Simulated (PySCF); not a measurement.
**UHF on Es (einsteinium, neutral)**

Configuration: [Rn] 5f10 6d1 7s2, one real determinant (an excited configuration). Calculation: PySCF 2.14, in cc-pVDZ-X2C; scalar relativity by spin-free X2C-1e.

| Property | Result |
| --- | --- |
| Total energy | -33818.472909 hartree |
| One-electron energy | -45802.4075 hartree |
| Hartree (Coulomb) energy | 12533.9013 hartree |
| Exchange energy | -549.9668 hartree |
| ⟨S²⟩ | 8.8280 |
| ⟨L²⟩ | 40.266 |
| Sum of ⟨r⟩ | 59.24 bohr |
| Sum of ⟨r²⟩ | 95.13 bohr² |
| Traceless quadrupole moment −½Σ⟨3z² − r²⟩ along its main axis | 1.43 e·bohr² |
| Langevin diamagnetic susceptibility | -75.3 ×10⁻⁶ cm³/mol |

```json
{"shell": "1s α", "electrons": "1", "mean orbital energy (eV)": "-139155.9", "spread (eV)": "0", "rms radius, mean of both spins (bohr)": "0.0136"}
{"shell": "1s β", "electrons": "1", "mean orbital energy (eV)": "-139155.9", "spread (eV)": "0", "rms radius, mean of both spins (bohr)": "0.0136"}
{"shell": "2s α", "electrons": "1", "mean orbital energy (eV)": "-26962.9", "spread (eV)": "0", "rms radius, mean of both spins (bohr)": "0.0552"}
{"shell": "2s β", "electrons": "1", "mean orbital energy (eV)": "-26962.8", "spread (eV)": "0", "rms radius, mean of both spins (bohr)": "0.0552"}
{"shell": "2p α", "electrons": "3", "mean orbital energy (eV)": "-22031.4", "spread (eV)": "0.033", "rms radius, mean of both spins (bohr)": "0.0531"}
{"shell": "2p β", "electrons": "3", "mean orbital energy (eV)": "-22031.3", "spread (eV)": "0.004", "rms radius, mean of both spins (bohr)": "0.0531"}
{"shell": "3s α", "electrons": "1", "mean orbital energy (eV)": "-7062.7", "spread (eV)": "0", "rms radius, mean of both spins (bohr)": "0.141"}
{"shell": "3s β", "electrons": "1", "mean orbital energy (eV)": "-7061.6", "spread (eV)": "0", "rms radius, mean of both spins (bohr)": "0.141"}
{"shell": "3p α", "electrons": "3", "mean orbital energy (eV)": "-5696.5", "spread (eV)": "0.095", "rms radius, mean of both spins (bohr)": "0.148"}
{"shell": "3p β", "electrons": "3", "mean orbital energy (eV)": "-5695.2", "spread (eV)": "0.030", "rms radius, mean of both spins (bohr)": "0.148"}
{"shell": "3d α", "electrons": "5", "mean orbital energy (eV)": "-4533.0", "spread (eV)": "0.183", "rms radius, mean of both spins (bohr)": "0.136"}
{"shell": "3d β", "electrons": "5", "mean orbital energy (eV)": "-4531.6", "spread (eV)": "0.250", "rms radius, mean of both spins (bohr)": "0.136"}
{"shell": "4s α", "electrons": "1", "mean orbital energy (eV)": "-1927.2", "spread (eV)": "0", "rms radius, mean of both spins (bohr)": "0.302"}
{"shell": "4s β", "electrons": "1", "mean orbital energy (eV)": "-1926.5", "spread (eV)": "0", "rms radius, mean of both spins (bohr)": "0.302"}
{"shell": "4p α", "electrons": "3", "mean orbital energy (eV)": "-1473.6", "spread (eV)": "0.149", "rms radius, mean of both spins (bohr)": "0.327"}
{"shell": "4p β", "electrons": "3", "mean orbital energy (eV)": "-1473.0", "spread (eV)": "0.107", "rms radius, mean of both spins (bohr)": "0.327"}
{"shell": "4d α", "electrons": "5", "mean orbital energy (eV)": "-1027.7", "spread (eV)": "0.327", "rms radius, mean of both spins (bohr)": "0.342"}
{"shell": "4d β", "electrons": "5", "mean orbital energy (eV)": "-1027.0", "spread (eV)": "0.119", "rms radius, mean of both spins (bohr)": "0.342"}
{"shell": "4f α", "electrons": "7", "mean orbital energy (eV)": "-587.27", "spread (eV)": "0.336", "rms radius, mean of both spins (bohr)": "0.334"}
{"shell": "4f β", "electrons": "7", "mean orbital energy (eV)": "-585.55", "spread (eV)": "1.932", "rms radius, mean of both spins (bohr)": "0.334"}
{"shell": "5s α", "electrons": "1", "mean orbital energy (eV)": "-463.41", "spread (eV)": "0", "rms radius, mean of both spins (bohr)": "0.616"}
{"shell": "5s β", "electrons": "1", "mean orbital energy (eV)": "-459.41", "spread (eV)": "0", "rms radius, mean of both spins (bohr)": "0.616"}
{"shell": "5p α", "electrons": "3", "mean orbital energy (eV)": "-316.23", "spread (eV)": "0.374", "rms radius, mean of both spins (bohr)": "0.693"}
{"shell": "5p β", "electrons": "3", "mean orbital energy (eV)": "-310.80", "spread (eV)": "0.050", "rms radius, mean of both spins (bohr)": "0.693"}
{"shell": "5d α", "electrons": "5", "mean orbital energy (eV)": "-161.02", "spread (eV)": "0.797", "rms radius, mean of both spins (bohr)": "0.811"}
{"shell": "5d β", "electrons": "5", "mean orbital energy (eV)": "-152.97", "spread (eV)": "1.594", "rms radius, mean of both spins (bohr)": "0.811"}
{"shell": "6s α", "electrons": "1", "mean orbital energy (eV)": "-75.538", "spread (eV)": "0", "rms radius, mean of both spins (bohr)": "1.37"}
{"shell": "6s β", "electrons": "1", "mean orbital energy (eV)": "-71.320", "spread (eV)": "0", "rms radius, mean of both spins (bohr)": "1.37"}
{"shell": "6p α", "electrons": "3", "mean orbital energy (eV)": "-36.595", "spread (eV)": "0.787", "rms radius, mean of both spins (bohr)": "1.70"}
{"shell": "6p β", "electrons": "3", "mean orbital energy (eV)": "-33.079", "spread (eV)": "0.663", "rms radius, mean of both spins (bohr)": "1.70"}
{"shell": "5f α", "electrons": "7", "mean orbital energy (eV)": "-18.664", "spread (eV)": "1.002", "rms radius, mean of both spins (bohr)": "1.20"}
{"shell": "5f β", "electrons": "3", "mean orbital energy (eV)": "-15.369", "spread (eV)": "0.158", "rms radius, mean of both spins (bohr)": "1.20"}
{"shell": "7s α", "electrons": "1", "mean orbital energy (eV)": "-6.471", "spread (eV)": "0", "rms radius, mean of both spins (bohr)": "4.20"}
{"shell": "7s β", "electrons": "1", "mean orbital energy (eV)": "-5.708", "spread (eV)": "0", "rms radius, mean of both spins (bohr)": "4.20"}
{"shell": "6d α", "electrons": "1", "mean orbital energy (eV)": "-5.361", "spread (eV)": "0", "rms radius, mean of both spins (bohr)": "3.20"}
```

⟨L²⟩ = 40.27 against 72 for a pure L term, so this real determinant mixes terms. Spin-orbit coupling, absent here, splits the open shell strongly. ⟨S²⟩ = 8.83 against 8.75 shows spin contamination.

Densities and radii are taken from the X2C orbitals without a picture-change correction, which distorts them close to the nucleus.

Spin-orbit constants ζ (cm⁻¹) from the X2C one-electron operator on these orbitals: bare nucleus, nucleus screened by l(l+1)(2l+1)/3 electrons, and screened by the Breit-Pauli mean field of the electrons.

| shell | bare | screened nucleus | mean field |
| --- | --- | --- | --- |
| 2p | 25590000 | 25070000 | n/a |
| 3p | 6088000 | 5965000 | n/a |
| 3d | 891100 | 801100 | n/a |
| 4p | 1649000 | 1615000 | n/a |
| 4d | 225300 | 202500 | n/a |
| 4f | 55120 | 39530 | n/a |
| 5p | 403800 | 395700 | n/a |
| 5d | 46330 | 41650 | n/a |
| 5f | 6213 | 4455 | n/a |
| 6p | 64480 | 63180 | n/a |
| 6d | 2550 | 2292 | n/a |

To first order the Landé constant is A = -553.7 cm⁻¹, so the lowest level has J = 21/2 and lies 1.37 eV below the centre of the term. This holds in LS coupling only.
